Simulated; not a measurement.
Spin states of [CaCl]+ ([Cl][Ca+]). Each multiplicity (1, 3) was relaxed separately from this start (or a copy with other small noise):

```xyz
2

Ca    -0.6654    -0.6785    -0.6541
Cl     0.6654     0.6785     0.6541
```

Charge 1. Energies are electronic, without zero-point terms. Only these multiplicities were tried. The multiplicity alone is fixed; the spatial state is the one that the search reached.

**Question.** Which multiplicity is lowest with PBE/def2-TZVP (unrestricted), and by how much?

**Answer.** Singlet < triplet. The singlet lies lowest; the triplet follows 97.3 kcal/mol above it.

| state | ΔE (kcal/mol) | <S²> | point group | bonding | Hessian |
|---|---|---|---|---|---|
| singlet | 0.0 | 0.00 | C∞v | same bonds | minimum |
| triplet | 97.3 | 2.00 | C∞v | same bonds | minimum |

- singlet: Bond lengths (Å): Ca1–Cl2 2.318.
- triplet: Distances (Å): Ca1–Cl2 2.974.
